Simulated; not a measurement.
`[SiH3]CC=[Se]` + `[AlH2][NH][SiH3]` → `[AlH2][N]([SiH3])[SiH3]` + `CC=[Se]`  (ligand exchange at the Si–C bond)

Calculated with an electronic-structure code (gas phase, PBE0-D4/def2-TZVP geometries, no zero-point term in ΔE). CCSD(T)/CBS adds triple-zeta CCSD(T) − MP2 to the extrapolated MP2 energy (def2 sets, frozen cores). Functionals use def2-TZVPP. B3LYP here is the variant with VWN-RPA as its local correlation; programs differ in this. For Se outer-core shells are correlated without core-valence functions, which leaves a few kJ/mol of doubt a bond. Scalar relativity is left out up to krypton. Each species was taken in one conformer, which may not be the lowest.

`[SiH3]CC=[Se]`:

Z-matrix (Å, degrees):
```
Si
C 1 1.905
H 1 1.482 2 109.0
H 1 1.486 2 108.7 3 120.4
H 1 1.485 2 109.4 3 -120.2
C 2 1.465 1 108.7 3 65.3
H 2 1.092 1 107.0 3 -56.1
H 2 1.095 1 106.5 3 -174.1
Se 6 1.759 2 126.4 1 -95.6
H 6 1.091 2 115.4 1 81.2
```

`[AlH2][NH][SiH3]`:

Cartesian coordinates in Å:
```
Al 1.087 1.319 0.503
N 0.128 0.266 -0.568
Si -0.864 -1.090 -0.168
H 1.066 1.017 2.054
H 1.904 2.496 -0.172
H 0.162 0.485 -1.556
H -2.284 -0.885 -0.570
H -0.800 -1.266 1.305
H -0.398 -2.342 -0.828
```

`[AlH2][N]([SiH3])[SiH3]`:

```xyz
12

Al   -1.886   -0.187    0.482
N    -0.154   -0.015    0.039
Si    0.920    0.975    0.982
Si    0.504   -0.833   -1.346
H    -2.793   -1.110   -0.425
H    -2.406    0.593    1.753
H     1.501    2.065    0.152
H     2.049    0.166    1.519
H     0.166    1.572    2.114
H    -0.572   -1.612   -2.010
H     1.600   -1.757   -0.944
H     1.072    0.144   -2.316
```

`CC=[Se]`:

```xyz
7

C     0.115   -0.351   -0.578
C    -0.150    0.314    0.715
Se   -0.110    2.038    1.024
H    -0.756   -0.950   -0.872
H     0.943   -1.062   -0.467
H     0.350    0.363   -1.366
H    -0.391   -0.352    1.544
```

(1) Is it downhill or uphill in electronic energy at CCSD(T)/CBS, and by how much? (Estimate.)

(2) What do these levels give: ωB97X-V, ωB97M-V, PBE, r2SCAN, B3LYP, SCS-MP2/def2-QZVPP? (An estimate is asked.)

Largest T1 diagnostic among the species: 0.016.

## Answers

(1) The program gave: Downhill: ΔE = -12.3 kcal/mol.

(2) The calculation gave: ωB97X-V -11.8, ωB97M-V -11.8, PBE -9.3, r2SCAN -10.8, B3LYP -10.6, SCS-MP2/def2-QZVPP -12.6 kcal/mol.

The D4 term adds −0.9 kcal/mol with B3LYP and −0.5 kcal/mol with PBE0; it sums over pairs of atoms, weighted by their polarisabilities, and B3LYP, whose exchange is more repulsive, gets the larger term. From PBE to PBE0 (25 % exact exchange), in def2-TZVPP and without D4, ΔE moves by −1.0 kcal/mol. In def2-TZVPP, CCSD(T) changes the Hartree–Fock value by +0.8 kcal/mol (the triples alone add +0.1 kcal/mol) and MP2 changes it by +1.1 kcal/mol.

Wall times of runs on species here (7 to 12 atoms): PBE0-D4/def2-TZVPP single point (4 runs), 1.9 to 6.5 s each; wB97X-V/def2-TZVPP single point (4 runs), 4.6 to 15 s each; wB97M-V/def2-TZVPP single point (4 runs), 7 to 21 s each; MP2/def2-QZVPP single point (4 runs), 14 to 46 s each; CCSD(T)/def2-TZVPP single point (4 runs), 30 s to 1.8 min each; PBE0-D4/def2-TZVP vibrational analysis (3 runs), 86 s to 5 min each. They ran on 2 to 4 threads of various AMD EPYC, Arm Neoverse and Intel Xeon processors. The hosts were shared, and the program was a development build.
